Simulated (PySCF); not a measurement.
# CrCp(SiMe3)(CO)3: computed shieldings and shifts

CrCp(SiMe3)(CO)3, C11H14CrO3Si, point group C1.

Geometry:
| atom | x (Å) | y (Å) | z (Å) |
| --- | --- | --- | --- |
| Cr1 | -1.199 | 0.049 | 0.286 |
| C2 | -2.105 | -0.674 | 2.111 |
| C3 | -1.955 | 0.743 | 2.189 |
| C4 | -0.570 | 1.039 | 2.117 |
| C5 | 0.136 | -0.189 | 1.998 |
| C6 | -0.813 | -1.246 | 1.994 |
| H7 | -3.047 | -1.221 | 2.140 |
| H8 | -2.760 | 1.470 | 2.285 |
| H9 | -0.124 | 2.032 | 2.150 |
| H10 | 1.217 | -0.304 | 1.973 |
| H11 | -0.586 | -2.308 | 1.915 |
| Si12 | 1.033 | -0.010 | -0.872 |
| C13 | 2.146 | 1.396 | -0.259 |
| C14 | 1.960 | -1.625 | -0.519 |
| C15 | 0.927 | 0.152 | -2.749 |
| H16 | 3.114 | 1.326 | -0.782 |
| H17 | 2.347 | 1.349 | 0.822 |
| H18 | 1.715 | 2.383 | -0.486 |
| H19 | 2.134 | -1.802 | 0.553 |
| H20 | 1.427 | -2.495 | -0.929 |
| H21 | 2.945 | -1.573 | -1.012 |
| H22 | 0.336 | -0.662 | -3.194 |
| H23 | 0.479 | 1.111 | -3.050 |
| H24 | 1.943 | 0.104 | -3.175 |
| C25 | -0.949 | 1.582 | -0.646 |
| O26 | -0.851 | 2.597 | -1.190 |
| C27 | -2.860 | 0.183 | -0.440 |
| O28 | -3.918 | 0.263 | -0.883 |
| C29 | -1.121 | -1.369 | -0.840 |
| O30 | -1.145 | -2.302 | -1.521 |

GIAO calculations in PySCF 2.14 on the PBE0-D3(BJ)/def2-SVP structure: isolated species, non-relativistic, equivalent atoms averaged; basis pcSseg-1 (pcSseg-2 on Cr).

**Question.** Give the isotropic shieldings (ppm) with B3LYP, PBE, PBE0.

**Answer.** 
```
                              atoms                             environment   B3LYP     PBE    PBE0
                                Cr1                    Cr bonded to 8 C, Si   -1020    -554   -1009
                               Si12               silicon bonded to 3 C, Cr   289.7   293.5   311.3
                                O28                      oxygen bonded to C  -118.1  -103.3  -115.6
                            O26/O30                      oxygen bonded to C  -107.4   -94.8  -104.8
                                C27                  carbon bonded to Cr, O   -75.1   -56.0   -68.9
                            C25/C29                  carbon bonded to Cr, O   -70.4   -52.0   -63.9
                     C2/C3/C4/C5/C6             carbon bonded to 2 C, Cr, H    87.2    88.2    93.9
                        C13/C14/C15                carbon bonded to Si, 3 H   173.0   172.9   178.3
                   H7/H8/H9/H10/H11  hydrogen on a carbon bonded to 2 C, Cr   27.05   26.74   26.89
H16/H17/H18/H19/H20/H21/H22/H23/H24       hydrogen on a carbon bonded to Si   30.88   30.65   30.76
                 HOMO–LUMO gap (eV)                                       –    5.53    3.77    6.00
```

**Question.** And the chemical shifts, against references computed in the same way?

**Answer.** 
```csv
atoms,"nucleus, reference",B3LYP,PBE,PBE0
Cr1,"53Cr, CrO4 2-",-1821,-1809,-1884
Si12,"29Si, TMS",48.1,41.1,40.7
O28,"17O, H2O",452.2,438.0,450.2
O26/O30,"17O, H2O",441.5,429.4,439.4
C27,"13C, TMS",254.3,236.0,253.3
C25/C29,"13C, TMS",249.6,232.1,248.3
C2/C3/C4/C5/C6,"13C, TMS",92.1,91.8,90.6
C13/C14/C15,"13C, TMS",6.2,7.1,6.1
H7/H8/H9/H10/H11,"1H, TMS",4.34,4.45,4.38
H16/H17/H18/H19/H20/H21/H22/H23/H24,"1H, TMS",0.50,0.54,0.50
```

**Question.** Which part of the shielding of Cr1 depends on the functional?

**Answer.** Diamagnetic: B3LYP 1837, PBE 1837, PBE0 1838 ppm; paramagnetic: B3LYP -2857, PBE -2391, PBE0 -2847 ppm. The diamagnetic part, set mainly by inner electrons, hardly moves; the paramagnetic part goes with low-lying magnetically allowed excitations and carries the spread.

Unscaled 17O shifts of doubly bonded oxygen tend to come out too high, by tens of ppm or more. Experimental scales use liquid or dissolved standards, which lie at an offset from isolated H2O (liquid H2O: subtract about 36 ppm).

Wall times with 30 atoms in the input: B3LYP/pcSseg-1 Cr:pcSseg-2 NMR shielding, 88 s; PBE0/pcSseg-1 Cr:pcSseg-2 NMR shielding, 2.1 min; PBE/pcSseg-1 Cr:pcSseg-2 NMR shielding, 2.5 min. They ran on 2 threads of AMD EPYC 9R45. This isn't a like-for-like benchmark. The hosts were shared with other jobs.
